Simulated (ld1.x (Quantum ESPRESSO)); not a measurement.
## Building the ultrasoft potential for Ta (Z = 73) (PBE, scalar-relativistic).

ld1.x (Quantum ESPRESSO) 7.5 input, shortened:

```
&input
   title='Ta', zed=73., rel=1, dft='PBE', iswitch=3,
   config='[Xe] 4f14 5d3 6s1.5 6p0'
 /
 &inputp
   pseudotype=3, tm=.true., lloc=-2, rcloc=2.40,
   nlcc=.false.,
   which_augfun='PSQ', rmatch_augfun=2.35
 /
6
6S  1  0   1.50   0.00  2.75  2.95  0.0
6S  1  0   0.00   0.80  2.75  2.95  0.0
6P  2  1   0.00   0.00  2.95  5.74  0.0
6P  2  1   0.00   1.00  2.95  5.74  0.0
5D  3  2   3.00   0.00  2.20  2.95  0.0
5D  3  2   0.00   3.30  2.20  2.95  0.0
 &test
   configts(1)='5d3 6s1.5 6p0'
 /
```

Q: Estimate the cutoffs (Ry, on a coarse ladder) from which the occupation-weighted sum of valence levels, in a spherical-Bessel basis at the reference potential, stays within 10 and 1 mRy of its value at 400 Ry.

A: 10 Ry and 12 Ry.

Q: What does a ghost test show?

A: No extra level below or beside the all-electron valence levels (s, p, d, f tested).

Q: Is the overlap operator S = 1 + Σ q|β⟩⟨β| positive definite (Bessel basis up to 400 Ry)?

A: Yes: its lowest eigenvalue is 0.46 (s channel).

Q: Which valence shell sets the plane-wave cutoff?

A: 5d: its level needs 12 Ry to come within 1 mRy, against 6 Ry for 6s.

Q: Tests: 5d3 6s2 6p0; 5d3 6s1 6p0; 5d3 6s0 6p0; 5d3 6s0 6p2; 5d3.5 6s1.5 6p0; 5d3 6s1 6p1; 5d4 6s0 6p0. Which has the largest error in its energy relative to the reference configuration, and how large is it?

A: 5d4 6s0 6p0, with +112 meV (all-electron minus pseudo) on +6.44 eV.

Timing: the calculation behind this took 2 s on one thread (processor not recorded).
